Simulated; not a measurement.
Values are calculated unless marked as measured or tabulated.
All-electron atom: N III in [He] 2s1 2p1 3p1 (not the ground configuration). Level of theory: non-relativistic Kohn-Sham, PBE, spin-polarised, spherical densities, point nucleus; open shells are filled with parallel spins first (a radial shooting solver on a logarithmic mesh with Libxc functionals).

Normalised radial functions P(r) = r R(r), r in bohr:

```
   r/bohr * 1s up, o 1s down, + 2s up (the largest magnitude, 1.88, reaches the edge; | marks zero, & curves that meet)
  0.01442                             | +    &
  0.01819                             | +     &
  0.02293                             |  +      &
  0.02892                             |  +        &
  0.03618                             |   +         &
  0.04563                             |    +           &
  0.05755                             |    +             &
  0.07258                             |     +               &
  0.09153                             |     +                 *o
   0.1154                             |      +                  &
   0.1456                             |     +                    &
   0.1836                             |     +                   &
   0.2315                             |   +                   &
    0.292                             |+                  &
   0.3682                           + |               &
   0.4643                       +     |          &
   0.5809                   +         |     &
   0.7326                +            |  &
   0.9239               +             |&
    1.165                +            &
    1.469                   +         &
    1.853                       +     &
    2.337                          +  &
    2.947                            +&
    3.717                             &
    4.687                             &
    5.911                             &
    7.455                             &
    9.402                             &
```

1s up: eigenvalue -438.84 eV, 0 radial nodes, <r> = 0.229 bohr, 90 % of the charge inside 0.411 bohr. 1s down: eigenvalue -436.54 eV, 0 radial nodes, <r> = 0.229 bohr, 90 % of the charge inside 0.410 bohr. 2s up: eigenvalue -60.268 eV, 1 radial node at r = 0.316 bohr, <r> = 1.11 bohr, 90 % of the charge inside 1.71 bohr.

Cost: the run behind this took 0.1 s of wall time on one thread (processor not recorded).
